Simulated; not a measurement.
A set of 12 reactions (ligand exchange), with CCSD(T)/CBS values in kJ/mol:

| reaction | ΔE |
| --- | --- |
| `[SiH3][CH2][AlH][TeH]` + `N=C(O)[SiH3]` → `N=C([SiH3])O[SiH3]` + `[CH3][AlH][TeH]` | -70.7 |
| `[SiH3][SiH2][NH][GeH3]` + `OC[SiH2]O` → `OC[SiH2]O[SiH3]` + `[SiH3][NH][GeH3]` | -111.6 |
| `B[SiH2]O` + `N[Si](O)(Cl)Cl` → `O[SiH2]N[Si](O)(Cl)Cl` + BH₃ | -102.7 |
| `B[SiH2]O` + `N[SiH2]F` → `B[SiH2]N[SiH2]F` + H₂O | 32.4 |
| `[SiH3][SiH2][SiH2][GeH2][SiH2][SiH3]` + `CCO` → `CCO[SiH3]` + `[SiH3][SiH2][GeH2][SiH2][SiH3]` | -77.0 |
| `N[SiH2]C(N)[SiH3]` + `[OH][Ga]([F])[F]` → `[F][Ga]([F])[O][SiH3]` + `NC[SiH2]N` | -103.0 |
| `CS[Si](F)(F)F` + `N=C=O` → `O=C=N[Si](F)(F)F` + CH₃SH | -40.6 |
| `[SiH3]B[SiH2]Cl` + `N=C(O)F` → `O/C(F)=N/[SiH3]` + `B[SiH2]Cl` | -57.4 |
| `BC1C=CN1` + `B1N[SiH2]1` → `BN1B[SiH2]1` + `C1=CNC1` | -59.0 |
| `C[SiH2][SnH3]` + CH₃SH → `C[S][SnH3]` + `C[SiH3]` | -30.2 |
| `N[SiH2]C(N)[SiH3]` + `[NH2][GeH3]` → `[SiH3][NH][GeH3]` + `NC[SiH2]N` | -62.5 |
| `[AlH2][O][SiH2][AlH2]` + `N[Si]1(Cl)CO1` → `[AlH2][NH][Si]1(Cl)CO1` + `O[SiH2][AlH2]` | 54.2 |

Computed with an electronic-structure code on PBE0-D4/def2-TZVP structures; ΔE is electronic, products minus reactants. CBS: MP2 limit from def2 TZ/QZ plus the TZ coupled-cluster correction, frozen cores. This one scheme is used for every species. Functionals use def2-TZVPP. B3LYP here is the variant with VWN-RPA as its local correlation; programs differ in this. def2 core potentials past Kr. For Ga, Ge, Sn, Te outer-core shells are correlated without core-valence functions, which leaves a few kJ/mol of doubt a bond. Scalar relativity is left out up to krypton. One conformer a species, not always the lowest.

(1) Give the mean, mean absolute and largest difference (level minus CCSD(T)/CBS, kJ/mol) for: PBE-D4, r2SCAN-D4, PBE0-D4, B3LYP-D4, ωB97X-V, ωB97M-V, r2SCAN, PBE0, B3LYP, MP2/def2-TZVPP, CCSD/def2-TZVPP, MP2/def2-QZVPP, SCS-MP2/def2-QZVPP, MP2/CBS(def2). (An estimate is asked.)

The largest T1 diagnostic in the set is 0.018, for `N=C=O` (customary mark 0.02).

CCSD(T)/CBS is a level of theory with its own doubt, and the functionals carry their triple-zeta basis error, so these figures describe this set and don't rank the functionals.

## Answers

(1) The program gave:
```tsv
level	mean	mean absolute	largest
PBE-D4	14.3	15.6	31.1
r2SCAN-D4	5.1	5.1	15.9
PBE0-D4	9.0	9.6	19.8
B3LYP-D4	0.1	1.9	5.5
ωB97X-V	1.1	1.4	4.0
ωB97M-V	0.1	1.9	5.2
r2SCAN	5.1	5.1	15.8
PBE0	9.1	9.1	21.0
B3LYP	0.4	6.9	19.7
MP2/def2-TZVPP	-3.1	4.8	10.1
CCSD/def2-TZVPP	-2.6	4.6	-9.5
MP2/def2-QZVPP	-3.2	4.9	-10.8
SCS-MP2/def2-QZVPP	-6.1	7.6	-14.4
MP2/CBS(def2)	-2.6	4.6	-10.7
```

Wall-clock times of runs on species here (3 to 20 atoms): PBE0-D4/def2-TZVPP single point (43 runs), 0.2 to 8.5 s each on 2 to 4 threads, plus one NVIDIA H100 GPU for 4 of the runs; wB97X-V/def2-TZVPP single point (43 runs), 0.5 to 16 s each on 2 to 4 threads, plus one NVIDIA H100 GPU for 4 of the runs; CCSD(T)/def2-QZVPP single point (5 runs), 1.4 to 28 s each on 2 to 4 threads, plus one NVIDIA H100 GPU for one of the runs; PBE0-D4/def2-TZVP vibrational analysis (32 runs), 0.8 s to 5.2 min each on 2 to 4 threads. They ran on various AMD EPYC, Arm Neoverse and Intel Xeon processors (where recorded). Some hosts and some GPUs were shared with other jobs. The program was a development build.
